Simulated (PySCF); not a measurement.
Ligand exchange on a metal centre used in film growth or etching (Zn F-N(CH3)2). All species are isolated molecules in the gas phase. One relaxed conformer stands for each flexible species; it need not be the lowest.

The numbers are results of TPSSh-D3(BJ)/def2-TZVP // TPSS-D3(BJ)/def2-SVP (PySCF), not measurements. 

| species | charge on the central atom (Mulliken) (e) | HOMO–LUMO gap (eV) | charge on the central atom (meta-Löwdin) (e) |
|---|---|---|---|
| 0 of 2 F replaced by N(CH3)2 ([Zn(F)2]) | 0.93 | 7.05 | 1.42 |
| 1 of 2 F replaced by N(CH3)2 ([Zn(F)(N(CH3)2)]) | 0.52 | 4.19 | 1.25 |
| 2 of 2 F replaced by N(CH3)2 | 0.16 | 4.47 | 1.12 |
